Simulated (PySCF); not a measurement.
trans-(1S,2S)-1,2-dimethylcyclopropane (C5H10), SMILES C[C@H]1C[C@@H]1C.

Geometry optimised at PBE0-D3(BJ)/def2-SVP.

Two levels are set side by side: PBE/def2-TZVP (PySCF) and B3LYP/def2-TZVP (PySCF). Same geometry, gas phase. Differences are taken from unrounded values.

```tsv
quantity	B3LYP
orbital gap (eV)	8.56
highest occupied level (eV)	-7.40
lowest empty level (eV)	1.16
dipole moment (D)	0.12
mean polarisability (bohr³)	60.3
```

Question: What does PBE give, and how far is it from B3LYP? (The exact figures need the calculation; the answer reports its results.)

Answer: 
| quantity | PBE | PBE minus B3LYP |
|---|---|---|
| orbital gap (eV) | 7.05 | -1.51 |
| highest occupied level (eV) | -6.33 | 1.06 |
| lowest empty level (eV) | 0.72 | -0.44 |
| dipole moment (D) | 0.12 | 0.00 |
| mean polarisability (bohr³) | 61.7 | 1.4 |

PBE's occupied levels lie high since its potential decays too fast outside the molecule; exact exchange lowers them and widens the gap. Differences between two approximate levels are no errors against the true value.

Rough cost on one machine, each run with all the roots and properties that it gave: B3LYP against PBE within a factor of 2.
